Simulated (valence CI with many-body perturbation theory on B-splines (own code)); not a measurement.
**E1 line list for W3+**

Calculated by valence CI with perturbative core correlation (CI+MBPT): three valence electrons over a frozen Dirac-Fock core [Xe] 4f14, a basis of 7 s, 7 p, 8 d, 6 f, 4 g, 1 h functions for each j, with the one-electron correlation potential Σ1 (screened to all orders), the two-electron term Σ2, the three-electron term Σ3, Breit, model QED; selected single and double excitations, second order for the rest, scaled by the run's own slope (own B-spline code, finite nucleus).

Against 56 firmly paired measured levels this calculation errs by 1218 cm⁻¹ on average and by 2923 at most. With 13 doubtful pairs counted in, the figures over all 69 are 1232 and 2923. The measured levels come from a selection out of J. Phys. B 45, 035001 (2012). Levels without a partner in it may be off by more, other configurations by 1,000 to 8,000 cm⁻¹.

Lines 1 to 50 of 551 in falling wavelength, among levels below 25.101 eV, chosen from the strongest by gf and those to the six lowest levels. Wavelengths and rates use the calculated energies, and at a given line strength a rate goes as λ⁻³, so a wrong wavelength makes a wrong rate. Electric multipoles are in the length gauge with retardation, E1 and E2 with the static RPA response of the core. Weak lines are less certain than strong ones. Lines between different terms over intervals too small for the method are left out, as are lines whose strength nearly cancels. Where a level lies close to another of its J and parity, the split of strength between their lines is uncertain. The highest levels of a list are the least certain.

Names give the largest LS component (configuration and term), which can be under half, so a name can repeat, a term be missing and a line seem to break the LS rules; names also repeat where a configuration has a term twice. Letters in brackets count levels of one name in rising energy.

```csv
λ vac (Å),Upper,Lower,A (s⁻¹),S (a.u.)
6783,5d²5f ⁴F°_3/2 [a],5d²6d ⁴F_3/2 [a],3.04e+07,1.87e+01
6743,5d²5f ⁴F°_7/2 [a],5d²6d ⁴D_7/2 [a],8.51e+06,1.03e+01
6647,5d²5f ⁴H°_13/2,5d²6d ⁴H_13/2,8.63e+06,1.75e+01
6551,5d²5f ⁴G°_9/2,5d²6d ⁴F_9/2,1.71e+07,2.37e+01
6456,5d²7p ⁴G°_5/2,5d²6d ⁴F_3/2 [a],2.25e+07,1.80e+01
6422,5d²5f ²G°_9/2 [b],5d²6d ²G_9/2 [a],8.02e+06,1.05e+01
6370,5d²5f ²F°_5/2,5d²6d ²D_3/2 [a],1.81e+07,1.39e+01
6286,5d²7p ⁴F°_5/2 [a],5d²6d ⁴F_5/2 [a],1.17e+07,8.60e+00
6282,5d²5f ⁴I°_13/2,5d²6d ⁴H_11/2,4.59e+07,7.86e+01
6262,5d²5f ⁴G°_11/2,5d²6d ⁴F_9/2,2.81e+07,4.09e+01
6260,5d²5f ⁴I°_15/2,5d²6d ⁴H_13/2,4.67e+07,9.05e+01
6225,5d²5f ⁴G°_7/2,5d²6d ⁴F_5/2 [a],2.85e+07,2.72e+01
6201,5d²5f ⁴H°_11/2,5d²6d ⁴H_11/2,8.73e+06,1.23e+01
6198,5d²7p ²F°_7/2,5d²6d ²G_7/2 [a],8.78e+06,8.25e+00
6187,5d²5f ²G°_7/2 [b],5d²6d ⁴F_5/2 [c],1.41e+07,1.32e+01
6115,5d²5f ⁴I°_11/2,5d²6d ⁴H_9/2,5.09e+07,6.90e+01
6088,5d²5f ²G°_9/2 [b],5d²6d ²F_7/2 [b],2.78e+07,3.10e+01
6077,5d²5f ⁴H°_9/2,5d²6d ⁴H_9/2,8.13e+06,9.00e+00
6039,5d²5f ²G°_9/2 [a],5d²6d ⁴G_9/2,1.04e+07,1.13e+01
6021,5d²5f ⁴H°_13/2,5d²6d ⁴G_11/2,3.87e+07,5.83e+01
5965,5d²5f ²G°_7/2 [a],5d²7s ⁴F_5/2,1.00e+07,8.42e+00
5959,5d²5f ⁴H°_9/2,5d²6d ⁴G_7/2,4.19e+07,4.37e+01
5943,5d²5f ²F°_7/2,5d²6d ²F_5/2 [a],1.03e+07,8.56e+00
5913,5d²5f ⁴H°_11/2,5d²6d ⁴G_9/2,3.62e+07,4.43e+01
5885,5d²5f ²G°_7/2 [a],5d²6d ⁴G_5/2 [b],3.07e+07,2.47e+01
5824,5d²5f ²G°_7/2 [b],5d²6d ²F_5/2 [b],1.30e+07,1.02e+01
5810,5d²5f ⁴F°_7/2 [b],5d²6d ⁴F_7/2 [a],3.11e+07,2.41e+01
5803,5d²5f ⁴F°_7/2 [a],5d²6d ⁴D_5/2,2.96e+07,2.28e+01
5755,5d²5f ²I°_11/2,5d²6d ²H_9/2 [a],5.31e+07,6.00e+01
5751,5d²5f ⁴H°_7/2,5d²6d ⁴G_5/2 [a],4.23e+07,3.17e+01
5748,5d²5f ²H°_11/2,5d²6d ²G_9/2 [a],3.24e+07,3.64e+01
5742,5d²5f ⁴I°_9/2,5d²6d ⁴H_7/2,5.59e+07,5.22e+01
5739,5d²5f ²I°_13/2,5d²6d ²H_11/2 [a],5.79e+07,7.56e+01
5730,5d²5f ²H°_9/2,5d²6d ⁴D_7/2 [a],3.84e+07,3.57e+01
5718,5d²5f ⁴G°_9/2,5d²6d ⁴F_7/2 [a],1.37e+07,1.26e+01
5700,5d²5f ⁴D°_5/2 [a],5d²6d ⁴D_3/2,3.47e+07,1.90e+01
5583,5d²5f ²H°_11/2,5d²7s ⁴F_9/2,9.57e+06,9.86e+00
5581,5d²7p ⁴D°_5/2 [a],5d²6d ⁴F_5/2 [a],2.41e+07,1.24e+01
5569,5d²5f ²G°_9/2 [a],5d²6d ²F_7/2 [a],4.37e+07,3.72e+01
5557,5d²5f ²D°_3/2,5d²6d ²D_3/2 [a],3.64e+07,1.23e+01
5527,5d²7p ⁴G°_5/2,5d²7s ⁴F_5/2,2.42e+07,1.21e+01
5518,5d²5f ²H°_9/2,5d²6d ²H_9/2 [a],1.06e+07,8.77e+00
5505,5d²5f ⁴P°_3/2,5d²6d ⁴P_1/2 [a],2.55e+07,8.40e+00
5493,5d²5f ²D°_5/2,5d²6d ²P_3/2 [a],3.19e+07,1.56e+01
5464,5d²5f ⁴G°_9/2,5d²7s ⁴F_9/2,1.05e+07,8.49e+00
5433,5d²5f ⁴P°_5/2,5d²6d ²F_5/2 [a],1.81e+07,8.60e+00
5396,5d²5f ⁴G°_7/2,5d²6d ⁴G_9/2,1.16e+07,7.19e+00
5351,5d²5f ²F°_7/2,5d²6d ²F_7/2 [b],1.46e+07,8.81e+00
5346,5d²5f ⁴D°_5/2 [b],5d²6d ⁴P_5/2 [a],2.67e+07,1.21e+01
5287,5d²7p ⁴G°_5/2,5d²7s ⁴F_3/2,2.86e+07,1.25e+01
```

Timing: the run behind this needed 2.8 min on one thread of Intel Xeon at 2.3 GHz. The host was shared with other jobs, which can slow a run.
